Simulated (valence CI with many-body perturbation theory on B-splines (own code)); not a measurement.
The numbers below are computed, except where a source is named.
# Basis-set convergence for Rn⁴⁷⁺

Level of theory: valence CI with perturbative core correlation (CI+MBPT): three valence electrons over a frozen Dirac-Fock core [Kr], a basis of 7 s, 7 p, 8 d, 6 f, 4 g, 1 h functions for each j, with the one-electron correlation potential Σ1 (screened to all orders), the two-electron term Σ2, the three-electron term Σ3, Breit, model QED; selected single and double excitations, second order for the rest, scaled by the run's own slope (own B-spline code, finite nucleus).

No measured spectrum was set against this ion. As an estimate, large intervals hold to a few tenths of a per cent, small ones and those within an open d or f shell to about a per cent. Only levels of the ground parity were solved; by the run's estimate the other parity begins above the list, which can be wrong where configurations are misplaced.

The reference run has the lowest level (4d3/2^3) J=3/2 and an ionisation energy of 2536.11 eV. Its largest variational space holds 4845 state functions.

Levels are named by their leading jj configuration (3d3/2^4 stands for four electrons in 3d with j = 3/2), which in mixed levels can hold well under half, so a name can repeat and another be missing. Letters in brackets count levels of one name in rising energy.

Changed runs:
A. basis 6 s, 6 p, 5 d, 5 f, 1 g
B. basis 5 s, 5 p, 4 d, 4 f

Excitation energies of the reference run in cm⁻¹, and shifts in cm⁻¹:

| Level | Reference | A | B |
| --- | --- | --- | --- |
| (4d3/2^2 4d5/2) J=5/2 [a] | 299561 | -182 | -528 |
| (4d3/2^2 4d5/2) J=3/2 | 321560 | -134 | -149 |
| (4d3/2^2 4d5/2) J=7/2 | 341026 | -22 | +93 |
| (4d3/2^2 4d5/2) J=9/2 | 341227 | +13 | +233 |
| (4d3/2^2 4d5/2) J=1/2 | 343035 | -70 | +150 |
| (4d3/2^2 4d5/2) J=5/2 [b] | 432678 | +100 | +738 |
| (4d3/2 4d5/2^2) J=7/2 [a] | 633925 | -168 | -436 |
| (4d3/2 4d5/2^2) J=9/2 | 654113 | -118 | -184 |
| (4d3/2 4d5/2^2) J=3/2 [a] | 670216 | -79 | -95 |
| (4d3/2 4d5/2^2) J=1/2 | 682105 | -28 | +299 |
| (4d3/2 4d5/2^2) J=5/2 [a] | 684947 | -87 | +67 |
| (4d3/2 4d5/2^2) J=11/2 | 691477 | +22 | +430 |
| Ionisation energy (eV) | 2536.11 | -0.047 | -0.12 |

Timing: 3 timed runs behind this took 33 to 39 s of wall time each, on one thread of Arm Neoverse V1. The hosts were shared with other jobs.
